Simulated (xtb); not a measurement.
F4OW, charge +1, doublet, at a GFN2-xTB geometry of the parent state (such geometries of metal compounds can be far from the true shape) (the multiplicity is a formal guess).

Input for xtb:
```
$ xtb mol.xyz --gfn 2 --chrg 1 --uhf 1 --json

# file mol.xyz
6

W      0.06830354    -0.08411416     0.04394939
O      1.05674556    -1.30135662     0.67995486
F     -0.97134487    -0.69572284    -1.53092736
F      0.22087672     1.61990623     1.04804436
F      0.98756622     0.99128778    -1.34660359
F     -1.73803437    -0.06710439     0.86372059
```

Question: Estimate the total energy that GFN2-xTB (xtb) returns for this input.

Answer: -25.0842 Eh

Question: Estimate the partial charges in atom order that GFN2-xTB returns for this input.

Answer: W1 1.86, O2 -0.20, F3 -0.16, F4 -0.16, F5 -0.16, F6 -0.16
